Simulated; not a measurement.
The numbers below are computed, except where a source is named.
Au3+, configuration [Xe] 4f14 5d8 (the NIST ground configuration). Level of theory: scalar-relativistic Kohn-Sham, LDA (Slater exchange, Perdew-Wang correlation), spin-polarised, spherical densities, point nucleus; open shells are filled with parallel spins first (spin-orbit coupling, left out, can overturn this in heavy ions) (a radial shooting solver on a logarithmic mesh with Libxc functionals).

Unscreened Slater integrals over Kohn-Sham orbitals (eV). They are taken over the spin-up orbitals.

F0(5d,5d): 17.153
F2(5d,5d): 8.9647
F4(5d,5d): 5.9618
F0(5d,5p): 19.402
F2(5d,5p): 9.6708
G1(5d,5p): 11.666
G3(5d,5p): 7.2354
F0(5d,4f): 22.127
F2(5d,4f): 5.2247
F4(5d,4f): 2.4392
G1(5d,4f): 1.6792
G3(5d,4f): 1.6009
G5(5d,4f): 1.2863
F0(5p,5p): 23.047
F2(5p,5p): 12.423
F0(5p,4f): 28.402
F2(5p,4f): 8.8319
G2(5p,4f): 3.3316
G4(5p,4f): 2.8311
F0(4f,4f): 49.918
F2(4f,4f): 24.792
F4(4f,4f): 15.786
F6(4f,4f): 11.426

Derived for the open shells (J is the average intra-shell exchange parameter used in DFT+U). 5d: Racah B = F2/49 - 5 F4/441 = 0.1154 eV, C = 35 F4/441 = 0.4732 eV, C/B = 4.10, F4/F2 = 0.665, J = (F2 + F4)/14 = 1.066 eV.

Run time: the run behind this took 0.37 s on one thread of Intel Xeon Platinum 8488C. The host was shared, so the time is rough.
